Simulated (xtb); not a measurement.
These are GFN2-xTB in xtb values and carry that method's errors.

```
xtb start.xyz --ohess tight --gfn 2 --chrg 0 --uhf 0 --iterations 400

# start.xyz
12

C      1.711160    -0.231075     0.724674
C      0.982548     0.659198    -0.215533
Si    -0.797232     0.986184    -0.077230
C     -1.823969    -0.534839    -0.264248
H      2.625062     0.263395     1.068986
H      1.120296    -0.494082     1.607627
H      1.999236    -1.156602     0.216350
H      1.506597     1.093567    -1.058301
H     -1.185689     1.997547    -1.089227
H     -2.889025    -0.306343    -0.158903
H     -1.569557    -1.283002     0.492985
H     -1.679427    -0.993947    -1.247181
```

Output:

```
[...]
         :::::::::::::::::::::::::::::::::::::::::::::::::::::
         :: total energy             -12.154076936639 Eh    ::
         :: gradient norm              0.000075078198 Eh/a0 ::
         :: HOMO-LUMO gap              2.741962000739 eV    ::
         ::.................................................::
         :: SCC energy               -12.345127310738 Eh    ::
         :: -> isotropic ES            0.014172055214 Eh    ::
         :: -> anisotropic ES          0.004899477445 Eh    ::
         :: -> anisotropic XC          0.004385542694 Eh    ::
         :: -> dispersion             -0.006455625368 Eh    ::
         :: repulsion energy           0.191050374099 Eh    ::
         :: add. restraining           0.000000000000 Eh    ::
         :: total charge               0.000000000000 e     ::
         :::::::::::::::::::::::::::::::::::::::::::::::::::::

           -------------------------------------------------
          |                Numerical Hessian                |
           -------------------------------------------------
step length          :   0.00500
SCC accuracy         :   0.30000
Hessian scale factor :   1.00000
frozen atoms in %    :   0.00000    0
RMS gradient         :   0.00008
estimated CPU  time      0.00 min
estimated wall time      0.00 min

writing file <hessian>.

 projected vibrational frequencies (cm⁻¹)
eigval :       -0.00    -0.00    -0.00     0.00     0.00     0.00
eigval :       81.52   129.89   137.05   162.52   347.31   406.59
eigval :      557.72   621.35   720.55   814.51   830.85   912.23
eigval :     1017.47  1026.79  1160.57  1372.56  1377.64  1409.19
eigval :     1484.18  1484.80  1493.83  1510.22  2293.16  2948.34
eigval :     2971.99  3010.22  3014.67  3031.07  3037.93  3045.21
           -------------------------------------------------
          |                Property Printout                |
           -------------------------------------------------

    * Orbital Energies and Occupations

         #    Occupation            Energy/Eh            Energy/eV
      -------------------------------------------------------------
         1        2.0000           -0.6974071             -18.9774
         2        2.0000           -0.5746064             -15.6358
         3        2.0000           -0.5620093             -15.2931
         4        2.0000           -0.5074418             -13.8082
         5        2.0000           -0.4739324             -12.8964
         6        2.0000           -0.4699831             -12.7889
         7        2.0000           -0.4595465             -12.5049
         8        2.0000           -0.4571492             -12.4397
         9        2.0000           -0.4292985             -11.6818
        10        2.0000           -0.4092304             -11.1357
        11        2.0000           -0.3927911             -10.6884
        12        2.0000           -0.3112785              -8.4703 (HOMO)
        13                         -0.2105136              -5.7284 (LUMO)
        14                         -0.1424220              -3.8755
        15                         -0.1332693              -3.6264
        16                         -0.1037947              -2.8244
        17                         -0.0568368              -1.5466
        18                          0.0224050               0.6097
        19                          0.1711779               4.6580
        20                          0.1903247               5.1790
        21                          0.1956490               5.3239
        22                          0.2142489               5.8300
        23                          0.2271089               6.1799
       ...                                ...                  ...
        29                          0.7664681              20.8567
      -------------------------------------------------------------
                  HL-Gap            0.1007649 Eh            2.7420 eV
             Fermi-level           -0.2608961 Eh           -7.0993 eV

     #   Z          covCN         q      C6AA      α(0)
     1   6 C        3.759    -0.089    22.245     6.724
     2   6 C        2.788    -0.196    33.155     9.432
     3  14 Si       2.690     0.381   180.280    29.488
     4   6 C        3.650    -0.179    24.375     7.091
     5   1 H        0.924     0.029     2.606     2.525
     6   1 H        0.925     0.019     2.746     2.592
     7   1 H        0.924     0.029     2.604     2.524
     8   1 H        0.925     0.027     2.633     2.538
     9   1 H        0.919    -0.087     5.139     3.545
    10   1 H        0.925     0.023     2.687     2.563
    11   1 H        0.925     0.021     2.711     2.575
    12   1 H        0.925     0.023     2.694     2.567

 Mol. C6AA /au·bohr⁶  :       1766.758865
 Mol. C8AA /au·bohr⁸  :      57927.548651
 Mol. α(0) /au        :         74.163417

Wiberg/Mayer (AO) data.
largest (>0.10) Wiberg bond orders for each atom

 ---------------------------------------------------------------------------
     #   Z sym  total        # sym  WBO       # sym  WBO       # sym  WBO
 ---------------------------------------------------------------------------
     1   6 C    3.998 --     2 C    1.035     6 H    0.990     7 H    0.974
                             5 H    0.974
     2   6 C    3.922 --     3 Si   1.813     1 C    1.035     8 H    0.963
     3  14 Si   3.709 --     2 C    1.813     4 C    0.905     9 H    0.878
     4   6 C    3.981 --    11 H    0.992    12 H    0.987    10 H    0.986
                             3 Si   0.905
     5   1 H    0.999 --     1 C    0.974
     6   1 H    1.000 --     1 C    0.990
     7   1 H    0.999 --     1 C    0.974
     8   1 H    0.999 --     2 C    0.963
     9   1 H    0.992 --     3 Si   0.878
    10   1 H    0.999 --     4 C    0.986
    11   1 H    1.000 --     4 C    0.992
    12   1 H    0.999 --     4 C    0.987
 ---------------------------------------------------------------------------

Topologies differ in total number of bonds
Writing topology from bond orders to xtbtopo.mol

molecular dipole:
                 x           y           z       tot (Debye)
 q only:       -0.187       0.113      -0.124
   full:       -0.723      -0.089      -0.149       1.891
molecular quadrupole (traceless):
                xx          xy          yy          xz          yz          zz
 q only:       -1.243      -0.986       0.308      -0.048       0.226       0.935
  q+dip:        1.930      -1.259      -1.291       1.765      -0.446      -0.639
   full:        0.266      -1.247      -0.462       0.922      -0.164       0.196

           -------------------------------------------------
          |                Geometry Summary                 |
           -------------------------------------------------

      molecular mass/u    :       72.1812324
   center of mass at/Å    :       -0.0993989       0.2797242      -0.2074464
  moments of inertia/u·Å² :        0.4690228E+02   0.1476048E+03   0.1882805E+03
rotational constants/cm⁻¹ :        0.3594203E+00   0.1142079E+00   0.8953468E-01

 * 10 selected distances

     #   Z          #   Z                                           value/Å
     2   6 C        3  14 Si                                      1.7546828
     3  14 Si       4   6 C                                       1.8912318 (max)
     1   6 C        5   1 H                                       1.0922269
     1   6 C        6   1 H                                       1.0869075
     1   6 C        7   1 H                                       1.0921525
     2   6 C        8   1 H                                       1.0818327 (min)
     3  14 Si       9   1 H                                       1.4590283
     4   6 C       10   1 H                                       1.0885303
     4   6 C       11   1 H                                       1.0861166
     4   6 C       12   1 H                                       1.0884857

 * 3 distinct bonds (by element types)

   Z      Z             #   av. dist./Å        max./Å        min./Å
   1 H    6 C           7     1.0880360     1.0922269     1.0818327
   1 H   14 Si          1     1.4590283     1.4590283     1.4590283
   6 C   14 Si          2     1.8229573     1.8912318     1.7546828

           -------------------------------------------------
          |               Frequency Printout                |
           -------------------------------------------------
 projected vibrational frequencies (cm⁻¹)
eigval :       -0.00    -0.00    -0.00     0.00     0.00     0.00
eigval :       81.52   129.89   137.05   162.52   347.31   406.59
eigval :      557.72   621.35   720.55   814.51   830.85   912.23
eigval :     1017.47  1026.79  1160.57  1372.56  1377.64  1409.19
eigval :     1484.18  1484.80  1493.83  1510.22  2293.16  2948.34
eigval :     2971.99  3010.22  3014.67  3031.07  3037.93  3045.21
 reduced masses (amu)
   1: 16.90   2: 12.40   3: 14.74   4: 18.24   5: 10.97   6: 10.52   7:  1.53   8:  1.58
   9: 10.84  10: 12.50  11: 13.70  12:  3.26  13:  2.28  14:  1.97  15: 12.43  16:  3.63
  17:  4.84  18: 12.05  19:  5.19  20:  3.61  21:  6.31  22:  3.29  23: 10.39  24:  2.79
  25:  1.59  26:  1.60  27:  1.59  28:  1.78  29:  1.92  30:  1.93  31:  1.51  32:  1.95
  33:  1.55  34:  1.67  35:  1.81  36:  1.67
 IR intensities (km·mol⁻¹)
   1:  0.28   2:  0.17   3:  0.04   4:  0.20   5:  0.74   6:  0.43   7:  0.03   8:  1.25
   9:  2.73  10:  9.70  11: 23.20  12: 30.55  13:  2.73  14: 92.89  15: 22.58  16: 38.95
  17: 44.98  18:140.08  19: 24.33  20: 12.42  21: 20.41  22:  6.18  23:  2.59  24:  3.88
  25:  0.33  26:  0.14  27:  0.98  28:  2.94  29:343.10  30: 53.62  31: 76.17  32: 29.46
  33: 18.48  34:  1.60  35: 64.32  36: 37.87
 Raman intensities (Ä⁴*amu⁻¹)
   1:  0.00   2:  0.00   3:  0.00   4:  0.00   5:  0.00   6:  0.00   7:  0.00   8:  0.00
   9:  0.00  10:  0.00  11:  0.00  12:  0.00  13:  0.00  14:  0.00  15:  0.00  16:  0.00
  17:  0.00  18:  0.00  19:  0.00  20:  0.00  21:  0.00  22:  0.00  23:  0.00  24:  0.00
  25:  0.00  26:  0.00  27:  0.00  28:  0.00  29:  0.00  30:  0.00  31:  0.00  32:  0.00
  33:  0.00  34:  0.00  35:  0.00  36:  0.00
 output can be read by thermo (or use thermo option).
 writing <g98.out> molden fake output.
 recommended (thermochemical) frequency scaling factor: 1.0
           -------------------------------------------------
          |             Thermodynamic Functions             |
Molecule has no symmetry elements
It seems to be the C1 point group
           -------------------------------------------------

c1  symmetry found (for desy threshold:  0.10E+00) used in thermo

          ...................................................
          :                      SETUP                      :
          :.................................................:
          :  # frequencies                          30      :
          :  # imaginary freq.                       0      :
          :  linear?                             false      :
          :  only rotor calc.                    false      :
          :  symmetry                               c1      :
          :  rotational number                       1      :
          :  scaling factor                  1.0000000      :
          :  rotor cutoff                   50.0000000 cm⁻¹ :
          :  imag. cutoff                  -20.0000000 cm⁻¹ :
          :.................................................:

    mode    ω/cm⁻¹     T·S(HO)/kcal·mol⁻¹    T·S(FR)/kcal·mol⁻¹   T·S(vib)
   ------------------------------------------------------------------------
       1     81.52    -1.14904 ( 87.60%)    -0.91125 ( 12.40%)    -1.11956
       2    129.89    -0.87885 ( 97.85%)    -0.77344 (  2.15%)    -0.87658
       3    137.05    -0.84811 ( 98.26%)    -0.75755 (  1.74%)    -0.84654
       4    162.52    -0.75141 ( 99.11%)    -0.70711 (  0.89%)    -0.75102
   ------------------------------------------------------------------------

   temp. (K)  partition function   enthalpy   heat capacity  entropy
                                   cal/mol     cal/K/mol   cal/K/mol   J/K/mol
 298.15  VIB   45.1                 2616.796     16.759     16.235
         ROT  0.872E+05              888.752      2.981     25.588
         INT  0.394E+07             3505.548     19.740     41.823
         TR   0.593E+27             1481.254      4.968     38.729
         TOT                        4986.8021    24.7081    80.5520   337.0295

       T/K    H(0)-H(T)+PV         H(T)/Eh          T*S/Eh         G(T)/Eh
   ------------------------------------------------------------------------
    298.15    0.794698E-02    0.104568E+00    0.382729E-01    0.662956E-01
   ------------------------------------------------------------------------

         :::::::::::::::::::::::::::::::::::::::::::::::::::::
         ::                  THERMODYNAMIC                  ::
         :::::::::::::::::::::::::::::::::::::::::::::::::::::
         :: total free energy         -12.087781303482 Eh   ::
         ::.................................................::
         :: total energy              -12.154076936639 Eh   ::
         :: zero point energy           0.096621510081 Eh   ::
         :: G(RRHO) w/o ZPVE           -0.030325876925 Eh   ::
         :: G(RRHO) contrib.            0.066295633156 Eh   ::
         :::::::::::::::::::::::::::::::::::::::::::::::::::::

optimized geometry written to: xtbopt.xyz

           -------------------------------------------------
          | TOTAL ENERGY              -12.154076936639 Eh   |
          | TOTAL ENTHALPY            -12.049508451549 Eh   |
          | TOTAL FREE ENERGY         -12.087781303482 Eh   |
          | GRADIENT NORM               0.000075101426 Eh/α |
          | HOMO-LUMO GAP               2.741952837677 eV   |
           -------------------------------------------------

------------------------------------------------------------------------
```

Cost: around 0.5 core-seconds (rough).
